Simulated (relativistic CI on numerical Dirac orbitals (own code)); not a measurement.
# What each ingredient does to the levels of Fm71+

Base calculation: Dirac-Coulomb-Breit CI, separate exchange-only KLI orbitals for each configuration, QED by a radiative potential, unscaled Slater integrals.

CI space (outside the closed core [Ar]): 3d10.4s, 3d10.4p, 3d10.4d, 3d10.4f, 3d10.5s, 3d10.5p, 3d10.5d, 3d10.5f, 3d10.5g, 3d9.4s2, 3d10.6s, 3d10.6p, 3d10.6d, 3d9.4s.4p, 3d10.6f, 3d10.7s, 3d9.4s.4d, 3d9.4s.4f, 3d10.8s, 3d9.4s.5s, 3d9.4s.5p, 3d9.4s.5d, 3d9.4s.5f. Double excitations out of closed p, d and f shells are left out; levels of such configurations are missing from the list, as are those of other unlisted configurations, and high levels can miss mixing partners.

Variants: (1) valence Slater integrals scaled by 0.9; (2) Breit term removed; (3) non-relativistic limit. Shifts of the energy above 3d10.4s 2S_1/2, in eV, for the lowest level and the first level of each name with at least 55 % of one term (blank where a level changes its place among those of its configuration and J or its character, or is not in the variant):

| Level | Base | Δ(1) | Δ(2) | Δ(3) |
| --- | --- | --- | --- | --- |
| 3d10.4s 2S_1/2 | 0.00 | 0.00 | 0.00 | 0.00 |
| 3d10.4p 2P°_1/2 | 171.20 | +0.06 | -4.13 | -40.12 |
| 3d10.4p 2P°_3/2 | 681.69 | +0.06 | +0.75 | -550.60 |
| 3d10.4d 2D_3/2 | 922.69 | 0.00 | +1.92 | -570.39 |
| 3d10.4d 2D_5/2 | 1023.27 | 0.00 | +3.61 | -670.96 |
| 3d10.4f 2F°_5/2 | 1272.19 | 0.00 | +4.51 | -670.16 |
| 3d10.4f 2F°_7/2 | 1303.38 | 0.00 | +5.69 | -701.35 |
| 3d10.5s 2S_1/2 | 2329.80 | +0.02 | +3.61 | -356.10 |
| 3d10.5p 2P°_1/2 | 2413.91 | +0.01 | +1.75 | -373.70 |
| 3d10.5p 2P°_3/2 | 2657.55 | +0.02 | +3.87 | -617.34 |
| 3d10.5d 2D_3/2 | 2774.26 | 0.00 | +4.42 | -626.17 |
| 3d10.5d 2D_5/2 | 2823.85 | 0.00 | +5.31 | -675.76 |
| 3d10.5f 2F°_5/2 | 2935.72 | 0.00 | +5.81 | -674.77 |
| 3d10.5f 2F°_7/2 | 2953.01 | 0.00 | +6.29 | -692.06 |

At this charge energies of transitions that change n are usually good to better than 1 %, and those within a shell (Δn = 0) to a few per cent.

Ionisation energy from the two ground configurations alone: base 5859.86 eV; Breit term removed 5866.85 eV. The NIST ASD value (theoretical) is 5860 eV.

LS names give the leading component of a level, which can be under half, so a name can repeat, a term be missing and a line seem to break the LS rules.

Time and hardware: 4 timed runs behind this took 0.45 to 1.1 s of wall time each, on one thread of Intel Xeon 6975P-C (Granite Rapids). The hosts were shared with other jobs.
